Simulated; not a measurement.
A correction line for MP2/def2-TZVPP: atomisation energy

The atomisation energy (no zero-point term) in kJ/mol of 6 Si-containing radicals: x at MP2/def2-TZVPP, y at CCSD(T)/CBS estimate. Shapes, held fixed at every level: PBE0-D4/def2-TZVP. Flexible molecules stand in one conformer, not always the lowest. Programs: an electronic-structure code.

| molecule | x (kJ/mol) | y (kJ/mol) |
| --- | --- | --- |
| SiH(OH)2(SiH2) | 2985 | 3034 |
| SiH(CH3)(OH)O | 3255 | 3304 |
| CH6FSi2 (SMILES F[SiH2]C[SiH2]) | 3302 | ? |
| C2H6FSi (SMILES [CH2]C[SiH2]F) | 3609 | 3658 |
| C2H5Cl2Si2 (SMILES C=C[SiH](Cl)[SiH]Cl) | 3812 | 3860 |
| C2H8NSi (SMILES CC[SiH]N) | 4180 | 4264 |

Q: Fit y = c + s·x to the known rows and predict y for CH6FSi2.

A: 
1. Means of the 5 rows: x = 3568.20, y = 3624.0.
2. Σ(Δx)² = 873619, Σ(Δx·Δy) = 894788, so the slope is 894788/873619 = 1.0242.
3. Intercept: 3624.0 − (1.0242) × 3568.20 = -30.6. The largest residual of the fit is 14.
4. CH6FSi2: -30.6 + 1.0242 × 3302 = 3351 kJ/mol.

CCSD(T)/CBS estimate gives 3359 kJ/mol, so the prediction is off by -8 kJ/mol, within the largest residual. Uncorrected, MP2/def2-TZVPP misses CH6FSi2 by -57 kJ/mol, and the other rows by 56 on average. The line removes about 85 % of this miss. Left out in turn, the other rows are missed by 17 kJ/mol on average, so much of the error is systematic among these molecules. Spin contamination: C2H5Cl2Si2 (⟨S²⟩ up to 0.79). Open shells run unrestricted. The CBS estimate extrapolates MP2 from def2-TZVPP and def2-QZVPP and adds CCSD(T) − MP2 in the triple-zeta set, cores frozen.

Time and hardware: 12 timed runs behind this (inputs of 9 to 12 atoms) took 5.5 s to 14 min of wall time each (median 37 s), on 3 to 4 threads of various AMD EPYC, Arm Neoverse and Intel Xeon processors (where recorded), plus one NVIDIA H100 GPU for 2 of the runs. Some hosts and some GPUs were shared, so the times are rough. The program was a development build.
